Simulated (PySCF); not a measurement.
Electron correlation in B⁺ (boron, charge +1)

[He] 2s1 2p1, high-spin 3P determinant (an excited configuration). Calculation: PySCF 2.14, in x2c-QZVPPall with one added diffuse shell each of s, p, d, f type (8s5p4d3f1g, 73 functions); the spin-free X2C one-electron Hamiltonian (Gaussian nucleus). Frozen: nothing; 4 electrons correlated.

| level | correlation energy (mhartree) |
| --- | --- |
| CCSD | -24.98 |
| (T) | -0.04 |
| CCSD(T) | -25.02 |

Diagnostics: T1 = 0.0017, D1 = 0.0041, largest double amplitude 0.026.

Cost of the coupled-cluster step: of the order of 8 core-seconds, for 4 correlated electrons.

This basis was not built for core-valence correlation, so the inner-shell part is incomplete.
